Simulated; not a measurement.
Input (revPBE/def2-TZVPD):

Input:
```yaml
crystal:
  periodic: [false, false, false]
  atoms:
    - {symbol: Hf, position_ang: [0.06899858, 0.13824976, 0.11353732]}
    - {symbol: O, position_ang: [0.79805456, -0.42960949, -1.41901862]}
    - {symbol: O, position_ang: [-1.41904176, -0.81463831, 0.39718275]}
basis:
  gaussian:
    orbitals: def2-TZVPD
hamiltonian:
  xc: {name: revPBE}
output: {forces: true}
```

End of the output:

```
mean field: 0.32 GiB planned
mean field evaluation 1: about -5377.9167 eV, gradient 1.2e2 eV
mean field evaluation 2: about -4924.6752 eV, gradient 3.5e2 eV
mean field evaluation 4: about -5401.1218 eV, gradient 3.3e1 eV
mean field evaluation 8: about -5403.5789 eV, gradient 7.2e-1 eV
mean field evaluation 16: about -5403.5718 eV, gradient 8.0e-5 eV
mean field evaluation 32: about -5396.5815 eV, gradient 8.9e0 eV
mean field -5403.57181920 eV, -198.5776016830 hartree, gradient 8.0e-5 eV, S^2 0.000000; 3 other end points of the search recorded, 0 dependent functions left out
the calculation of the forces begins
reference -5403.57187312 eV, -198.5776036646 hartree; 14, 14 occupied and 109, 109 virtual orbitals, 735 factors
Total energy: -5403.57187312 eV, -198.5776036646 hartree
Atom 0 at     0.068999     0.138250     0.113537 Å, force     0.275137     0.551281     0.452738 eV/Å
Atom 1 at     0.798055    -0.429609    -1.419019 Å, force     0.101459    -0.234130    -0.422175 eV/Å
Atom 2 at    -1.419042    -0.814638     0.397183 Å, force    -0.376595    -0.317151    -0.030563 eV/Å
Dipole moment:     0.558423     1.118890     0.918886 e Å
```
